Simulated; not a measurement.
`[OH][Ga]([OH])[Cl]` + `CF` → `[OH][Ga]([OH])[CH2]F` + HCl  (formal exchange of groups at a Ga–Cl bond)

Program: an electronic-structure code. Geometries: PBE0-D4/def2-TZVP. ΔE: electronic, gas phase. CCSD(T)/CBS is the MP2 limit (def2-TZVPP, def2-QZVPP) plus CCSD(T) − MP2 in def2-TZVPP, frozen cores. This one scheme is used for every species. Functionals use def2-TZVPP. For Ga outer-core shells are correlated without core-valence functions, which leaves a few kJ/mol of doubt a bond. Scalar relativity is left out up to krypton. Each species was taken in one conformer, which may not be the lowest.

| level | ΔE (kJ/mol) | difference from CCSD(T)/CBS |
| --- | --- | --- |
| PBE-D4 | 126.8 | -7.1 |
| r2SCAN-D4 | 138.0 | 4.1 |
| ωB97X-V | 136.8 | 2.9 |
| ωB97M-V | 134.5 | 0.6 |
| B2PLYP | 139.4 | 5.5 |
| PBE | 127.8 | -6.1 |
| PBE0 | 136.8 | 2.9 |
| HF/def2-TZVPP | 164.7 | 30.8 |
| MP2/def2-TZVPP | 141.3 | 7.4 |
| CCSD/def2-TZVPP | 139.0 | 5.1 |
| CCSD(T)/def2-TZVPP | 137.0 | 3.1 |
| MP2/def2-QZVPP | 139.5 | 5.6 |
| SCS-MP2/def2-QZVPP | 141.4 | 7.5 |
| HF/CBS(def2) | 164.7 | 30.8 |
| MP2/CBS(def2) | 138.2 | 4.3 |
| CCSD/CBS(def2) | 135.9 | 2.0 |
| CCSD(T)/CBS | 133.9 | 0 |

Largest T1 diagnostic among the species: 0.014.

In def2-TZVPP, CCSD(T) changes the Hartree–Fock value by −27.7 kJ/mol (the triples alone add −2.0 kJ/mol) and MP2 changes it by −23.5 kJ/mol. From PBE to PBE0 (25 % exact exchange), in def2-TZVPP and without D4, ΔE moves by +9.0 kJ/mol.

CCSD(T)/CBS has its own doubt, a few kJ/mol and more with outer-core shells, so smaller differences from it don't rank the levels.

Wall-clock times of runs on species here (2 to 9 atoms): PBE-D4/def2-TZVPP single point (4 runs), 0.25 to 1.9 s each on 2 to 4 threads; B97M-V/def2-TZVPP single point (3 runs), 0.7 to 4.5 s each on 2 threads; CCSD(T)/def2-QZVPP single point (2 runs), 0.95 to 16 s each on 2 threads; CCSD(T)/def2-TZVPP single point (4 runs), 0.25 s to 2.6 min each on 2 to 4 threads. The processor was Arm Neoverse V2 (where recorded). Some hosts were shared, and the program was a development build.
